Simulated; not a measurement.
All-electron atom: Md in [Rn] 5f13 7s2.

Method: Dirac Kohn-Sham, BLYP, spin-unpolarised, spherical densities, finite nucleus; open shells fill j = l - 1/2 first; Fermi nuclear charge, rms radius 5.89 fm (estimated from 0.836 A^(1/3) + 0.57 fm); computed with a radial shooting solver on a logarithmic mesh with Libxc functionals.

Energy parts (hartree):
| part | energy |
|---|---|
| total | -35812.6434 |
| kinetic | 46427.3218 |
| electron-nucleus | -94851.5448 |
| Hartree | 13185.0550 |
| exchange-correlation | -573.4754 |

Orbitals (lengths in bohr, moments of r in powers of bohr; r(max) is where P^2 peaks):
orbital  occ.  eigenvalue (hartree)    r(max)  small-component weight
1s1/2       2             -5357.114  0.006778                1.59e-01
2s1/2       2             -1037.877   0.04183                3.82e-02
2p1/2       2             -1005.833   0.02891                3.85e-02
2p3/2       4             -779.4692   0.03909                3.12e-02
3s1/2       2             -269.4312    0.1188                1.33e-02
3p1/2       2             -254.3670    0.1092                1.33e-02
3p3/2       4             -200.9518    0.1292                1.11e-02
3d3/2       4             -177.2221   0.09854                1.10e-02
3d5/2       6             -167.0395    0.1037                1.05e-02
4s1/2       2             -72.10666    0.2633                5.00e-03
4p1/2       2             -65.03977    0.2583                4.91e-03
4p3/2       4             -50.47486    0.2959                4.07e-03
4d3/2       4             -39.31961    0.2824                3.85e-03
4d5/2       6             -36.74912    0.2927                3.66e-03
4f5/2       6             -22.04629    0.2437                3.31e-03
4f7/2       8             -21.32797    0.2481                3.23e-03
5s1/2       2             -16.56848    0.5344                1.75e-03
5p1/2       2             -13.62134    0.5444                1.65e-03
5p3/2       4              -9.81294    0.6191                1.33e-03
5d3/2       4              -5.49996    0.6537                1.10e-03
5d5/2       6              -4.93909    0.6770                1.03e-03
6s1/2       2              -2.24461     1.121                4.19e-04
6p1/2       2              -1.36801     1.213                3.33e-04
6p3/2       4              -0.79903     1.440                2.20e-04
5f5/2       6              -0.22715    0.7971                5.50e-04
5f7/2       7              -0.14866    0.8148                5.16e-04
7s1/2       2              -0.14781     3.136                3.75e-05

The highest occupied level is 7s1/2 at -4.022 eV. For comparison, the ionisation energy in NIST's Atomic Spectra Database is 6.6 eV (semi-empirical). In exact Kohn-Sham theory the highest level is minus the ionisation energy, but local and semilocal functionals leave it too shallow, through self-interaction and a potential that decays too fast; potentials with the right tail come closer. The density falls to 0.001 e/bohr^3 at r = 4.98 bohr. Summed over all electrons, <r^2> = 86.60 bohr^2, which gives a Langevin (diamagnetic) susceptibility term of -68.6 x 10^-6 cm^3/mol. The electron density at the nucleus is 1.329e+07 e/bohr^3.

Beside tabulated values, note that spin-unpolarised runs miss the spin-polarisation part of the exchange energy of open shells.

The run behind this took 0.28 s of wall time on one thread (processor not recorded).
